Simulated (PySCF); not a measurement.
Compound: C2H8ClGaO.
Cartesian coordinates in Å at the PBE0-D3(BJ)/def2-SVP level; atoms count from 1:
```
atom  x, y, z in Å
C1    -0.7973   -0.8912   -0.8578
O2    -0.4315   -0.1118    0.2729
C3    -0.7126    1.2726    0.1182
Ga4    1.4910   -0.5309    1.0271
Cl5    2.5137    0.3723   -0.7087
H6    -1.8692   -0.7526   -1.0675
H7    -0.1943   -0.6025   -1.7338
H8    -0.6018   -1.9407   -0.6065
H9    -1.7851    1.4081   -0.0896
H10   -0.4534    1.7637    1.0640
H11   -0.1035    1.6986   -0.6951
H12    1.4460   -2.0949    0.9745
H13    1.4925    0.4015    2.2844
```

Method used: PBE0-D3(BJ)/def2-SVP geometry optimisation, gas phase (PySCF).

Question: Which atoms are bound to Ga4, and at what distances?

Answer: 4 atoms: H13 1.565 Å, H12 1.566 Å, O2 2.107 Å, Cl5 2.208 Å. The nearest atom not counted as bound is C1, at 2.99 Å (others tie with it).

Question: List the angles at Ga4.

Answer: 
```csv
angle,degrees,distance of the outer atoms (Å)
H12–Ga4–H13,128.5,2.82
Cl5–Ga4–H12,113.3,3.17
Cl5–Ga4–H13,112.8,3.16
O2–Ga4–H13,99.8,2.83
O2–Ga4–H12,99.2,2.82
O2–Ga4–Cl5,93.4,3.14
```

Question: Describe the arrangement about Ga4 in numbers.

Answer: Angles from 93.4° to 128.5°; τ4 = (360° − α − β)/141° = 0.84 with α and β the two widest (0 for a square, 1 for a tetrahedron).

Question: What are the other bond lengths?

Answer: C1–O2, O2–C3 1.421 Å; C1–H6 and 5 like bonds 1.100 Å.

Question: Give some angles away from the centre.

Answer: C1–O2–C3 113.4°, C1–O2–Ga4 114.2°.

Question: What are the rotational constants (commonest isotopes, rigid rotor)?

Answer: A = 3006, B = 1807, C = 1469 MHz: an asymmetric top.

Point group: near Cs, missed by 0.16 Å at most; the miss may be what the optimiser left on a soft mode. Charge 0, singlet. PBE0-D3(BJ)/def2-SVP frequencies: not computed here.

The run took 2.0 min of wall time on one thread, Arm Neoverse V2 (aarch64), shared host, and the process peaked at 0.52 GiB of memory. That covers the optimisation of the geometry.

One conformer stands for the species.
